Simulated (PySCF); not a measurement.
Nuclear repulsion and electron count by hand

System: Cl₂Co (SMILES [Cl][Co][Cl]), quartet, geometry from GFN2-xTB (such geometries of metal compounds can be far from the true shape). Level: CAMB3LYP/def2-SVP run with PySCF. Sums are taken with unrounded values, so a last digit can differ.

Coordinates (Å):

```
atom        x        y         z
----  -------  -------  --------
Co1   0.00000  0.00000   0.00000
Cl2   0.00000  0.00000  -1.94700
Cl3   0.00000  0.00000   1.94700
```

Q: Work out the nuclear repulsion energy and the numbers of alpha and beta electrons.

A: In atomic units each pair adds Z_i Z_j / r_ij, with r in bohr (1 bohr = 0.529177 Å).
| pair | r (Å) | r (bohr) | Z_i Z_j | term (Eh) |
|---|---|---|---|---|
| Co1-Cl2 | 1.9470 | 3.6793 | 459 | 124.7518 |
| Co1-Cl3 | 1.9470 | 3.6793 | 459 | 124.7518 |
| Cl2-Cl3 | 3.8940 | 7.3586 | 289 | 39.2737 |
The sum is 288.7774 Eh; PySCF gives 288.7774 Eh. The atomic numbers add up to 61, so at charge +0 there are 61 electrons; multiplicity 4 means 3 unpaired, so 32 alpha and 29 beta.
